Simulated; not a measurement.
**Redistribution: C2H4FI + C2H4ClI → C2H4I2 + C2H4ClF**

Species: C2H4FI (1-fluoro-2-iodoethane) `FCCI`, singlet; C2H4ClI `CC(Cl)I`, singlet; C2H4I2 (1,2-diiodoethane) `ICCI`, singlet; C2H4ClF (1-chloro-1-fluoroethane) `CC(F)Cl`, singlet. The partners trade F for I; both sit on C, so the bond types are kept.

Shapes, held fixed at every level: PBE0-D4/def2-TZVP. Flexible molecules stand in one conformer, not always the lowest. Programs: an electronic-structure code. The zero-point and thermal change to 298 K, harmonic and unscaled (PBE0-D4/def2-TZVP), is -0.4 kJ/mol.

```
              level                   kind  ΔH(298 K) (kJ/mol)  less CCSD(T)/def2-TZVPP core time (sum over the molecules)
        HF/def2-SVP           Hartree–Fock               -36.5                     -6.7                                  –
   SPW92/def2-TZVPP                    LDA               -34.1                     -4.3                               13 s
  PBE-D4/def2-TZVPP                    GGA               -32.1                     -2.3                               25 s
BHLYP-D4/def2-TZVPP          global hybrid               -30.9                     -1.1                               34 s
  B2PLYP/def2-TZVPP          double hybrid               -31.2                     -1.4                               52 s
     MP2/def2-TZVPP    perturbation theory               -28.9                     +0.9                                  –
   CCSD(T)/def2-SVP  coupled cluster or CI               -32.8                     -3.0                               41 s
 CCSD(T)/def2-TZVPP  coupled cluster or CI               -29.8                      0.0                             13 min
```

The highest level, CCSD(T)/def2-TZVPP, gives ΔH(298 K) = -29.8 kJ/mol; the levels span -36.5 to -28.9. The column of differences is taken from that level and isn't an error. No measured value is set beside it here. For atoms past krypton def2 sets carry core potentials with scalar relativity. Correlated rows may include outer-core shells of I, which these sets cover unevenly. Core time is wall time times threads, on shared x86 and Arm servers, and rough.

Timing: 28 timed runs behind this (inputs of 8 atoms) took 0.75 s to 2.1 min of wall time each (median 3.8 s), on 2 to 4 threads of Intel Xeon 6975P-C (where recorded). For example: PBE-D4/def2-TZVPP single point (4 runs), 1.3 to 3.7 s each; BHLYP-D4/def2-TZVPP single point (4 runs), 2.1 to 4.2 s each; CCSD(T)/def2-SVP single point (4 runs), 2.5 to 5.5 s each; CCSD(T)/def2-TZVPP single point (4 runs), 21 s to 1.7 min each; PBE0-D4/def2-TZVP vibrational analysis (4 runs), 33 s to 2.1 min each. Each time covers all that its run computed. Some hosts were shared, and the program was a development build.
